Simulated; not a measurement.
A set of 12 reactions (redistribution), with CCSD(T)/CBS values in kJ/mol:

| reaction | ΔE |
| --- | --- |
| `O=BCl` + `OB(S)S` → `O=BO` + `SB(S)Cl` | 5.8 |
| `F[SiH2][AlH2]` + `[SH][Ge][Cl]` → `F[SiH2][AlH][Cl]` + `[SH][GeH]` | -44.0 |
| `CC(C)O[Si]OC(C)C` + `F[SiH2]Cl` → `CC(C)O[SiH]` + `CC(C)O[SiH](F)Cl` | 27.2 |
| `C=C(Cl)BOC` + `BO` → `COBO` + `BC(=C)Cl` | 9.9 |
| `FC[SiH]([SiH3])S` + `[SiH3]CC[AsH2]` → `[SiH3][SiH](S)[AsH2]` + `FCCC[SiH3]` | -66.9 |
| `[CH3][Ga]([NH2])[NH2]` + `C[SiH2][TeH]` → `[NH2][GaH][NH2]` + `CC[SiH2][TeH]` | 44.6 |
| `CBOC(=O)O` + `OB[SiH3]` → `CBBO` + `O=C(O)O[SiH3]` | 43.1 |
| `OC[SiH]1C[SiH2]1` + `F[SiH2]B[SiH3]` → `F[SiH2][SiH]1C[SiH2]1` + `OCB[SiH3]` | -67.8 |
| `B[SiH2]Cl` + `CN[SiH](N)[SiH3]` → `B[SiH](N)Cl` + `CN[SiH2][SiH3]` | 3.6 |
| `F[Si](F)(F)S` + `F[SiH](F)S[SiH2]Cl` → `F[SiH](F)[Si](F)(F)F` + `SS[SiH2]Cl` | 196.6 |
| `BC([SiH3])BCl` + `C/C([SiH3])=C\F` → `B/C(C)=C/F` + `[SiH3]C([SiH3])BCl` | -14.0 |
| `CO[Si](N)(F)F` + `N[SiH2]O[SiH3]` → `N[SiH2]O[Si](N)(F)F` + `CO[SiH3]` | -2.9 |

Isolated molecules relaxed with PBE0-D4/def2-TZVP; ΔE leaves out vibrations. CBS: MP2 limit from def2 TZ/QZ plus the TZ coupled-cluster correction, frozen cores. This one scheme is used for every species. Double bonds are as drawn, so ΔE can hold a change between cis and trans. DFT in def2-TZVPP. def2 core potentials past Kr. For As, Ga, Ge, Te outer-core shells are correlated without core-valence functions, which leaves a few kJ/mol of doubt a bond. Scalar relativity is left out up to krypton. One conformer a species, not always the lowest. Close contacts that the SMILES don't draw, and that count in the energies: H···Si 1.64 Å in `OC[SiH]1C[SiH2]1`; Cl···B 2.18 Å in `B[SiH](N)Cl`.

(1) Give the mean, mean absolute and largest difference (level minus CCSD(T)/CBS, kJ/mol) for: PBE-D4, r2SCAN-D4, ωB97M-V, B2PLYP, PBE, r2SCAN, HF/def2-TZVPP, MP2/def2-TZVPP, SCS-MP2/def2-TZVPP, CCSD/def2-TZVPP, HF/def2-QZVPP, MP2/def2-QZVPP, MP2/CBS(def2), CCSD/CBS(def2). (An estimate is asked.)

The largest T1 diagnostic in the set is 0.016, for `O=BCl` (customary mark 0.02).

CCSD(T)/CBS is a level of theory with its own doubt, and the functionals carry their triple-zeta basis error, so these figures describe this set and don't rank the functionals.

Answers

(1) The program gave:
```tsv
level	mean	mean absolute	largest
PBE-D4	-1.7	7.6	-24.4
r2SCAN-D4	-1.2	2.9	-14.1
ωB97M-V	0.9	3.0	11.5
B2PLYP	-0.2	2.2	-5.2
PBE	-1.8	6.6	-23.9
r2SCAN	-1.3	2.9	-14.2
HF/def2-TZVPP	-1.7	10.0	38.7
MP2/def2-TZVPP	0.7	2.8	13.0
SCS-MP2/def2-TZVPP	0.5	2.4	4.6
CCSD/def2-TZVPP	0.6	2.6	6.7
HF/def2-QZVPP	-1.8	10.1	39.4
MP2/def2-QZVPP	0.2	3.0	11.3
MP2/CBS(def2)	-0.1	3.3	10.4
CCSD/CBS(def2)	-0.3	1.8	7.6
```

Wall times of runs on species here (3 to 23 atoms): PBE-D4/def2-TZVPP single point (48 runs), 0.6 to 9 s each on 2 to 4 threads, plus one NVIDIA H100 GPU for 4 of the runs; r2SCAN-D4/def2-TZVPP single point (48 runs), 1 to 13 s each on 2 to 4 threads, plus one NVIDIA H100 GPU for 4 of the runs; wB97M-V/def2-TZVPP single point (48 runs), 1.9 to 29 s each on 2 to 4 threads, plus one NVIDIA H100 GPU for 4 of the runs; CCSD(T)/def2-QZVPP single point (7 runs), 6 to 65 s each on 2 threads, plus one NVIDIA H100 GPU for 4 of the runs; PBE0-D4/def2-TZVP relaxation (48 runs), 3.4 s to 2.4 min each on 2 to 4 threads, plus one NVIDIA H100 GPU for 4 of the runs; PBE0-D4/def2-TZVP vibrational analysis (32 runs), 11 s to 3.3 min each on 2 to 4 threads. They ran on various AMD EPYC, Arm Neoverse and Intel Xeon processors (where recorded). Some hosts and some GPUs were shared, and the program was a development build.
